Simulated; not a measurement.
Input:

Input:
```yaml
crystal:
  periodic: [false, false, false]
  atoms:
    - {symbol: C, position_ang: [1.96912325, -0.03377675, -0.12648979]}
    - {symbol: C, position_ang: [0.81105554, -0.26550758, 0.08309716]}
    - {symbol: C, position_ang: [-0.55304095, -0.56051566, 0.35014958]}
    - {symbol: O, position_ang: [-1.41501233, 0.60208093, -0.31443698]}
    - {symbol: H, position_ang: [3.00127502, 0.16506653, -0.31263349]}
    - {symbol: H, position_ang: [-0.82389562, -0.53569568, 1.40381369]}
    - {symbol: H, position_ang: [-0.94333264, -1.43526246, -0.16407876]}
    - {symbol: H, position_ang: [-0.95157021, 1.46230547, -0.28268748]}
    - {symbol: H, position_ang: [-2.32520489, 0.68573853, 0.03054012]}
basis:
  gaussian:
    orbitals: cc-pVTZ
hamiltonian:
  xc: pbe
total_charge: 1
magnetization: {spin_polarized: false}
correlation: {method: rpa, electrons: outside_noble_gas}
```

Problem. What final total energy does it print?

Solution. -192.18325 Eh (RPA@PBE/cc-pVTZ). The basis has 190 functions.
